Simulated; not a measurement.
Mg(Me)(SMe) (C2H6MgS), SMILES [CH3][Mg][S]C. Atoms are numbered in the order given.

```xyz
10

Mg    -0.6514     0.5763     0.6176
C     -2.1414     1.6207     1.6471
H     -2.3867     1.1304     2.6054
H     -3.0764     1.6805     1.0634
H     -1.8321     2.6546     1.8785
S      1.0188    -0.6124    -0.4707
C      0.9147    -0.0041    -2.2148
H     -0.0598    -0.2271    -2.6730
H      1.6891    -0.5331    -2.7878
H      1.1138     1.0749    -2.2889
```
Charge 0, spin multiplicity 1.

Coordinates come from a B3LYP-D3(BJ)/def2-SVP optimisation. The structure was generated by enumeration; whether it is a known compound was not checked. One conformer was computed; it need not be the lowest.

Two levels are set side by side: PBE-D3(BJ)/def2-SVP and B3LYP-D3(BJ)/def2-SVP. Each level has its own optimised geometry; the coordinates shown are those of the second. Differences are taken from unrounded values.

```
quantity              B3LYP-D3(BJ)  PBE-D3(BJ)  PBE-D3(BJ) minus B3LYP-D3(BJ)
--------------------  ------------  ----------  -----------------------------
mean bond length (Å)         1.430       1.437                          0.007
bond Mg1–C2 (Å)              2.091       2.098                          0.008
bond Mg1–S6 (Å)              2.321       2.333                          0.012
bond S6–C7 (Å)               1.850       1.849                         -0.001
bond C2–H3 (Å)               1.104       1.111                          0.007
bond C2–H4 (Å)               1.104       1.111                          0.007
bond C2–H5 (Å)               1.104       1.111                          0.007
bond C7–H8 (Å)               1.100       1.108                          0.008
bond C7–H9 (Å)               1.099       1.107                          0.008
bond C7–H10 (Å)              1.100       1.108                          0.008
```

GGA bonds tend to be longer and softer than those of functionals with exact exchange. Differences between two approximate levels are no errors against the true value.
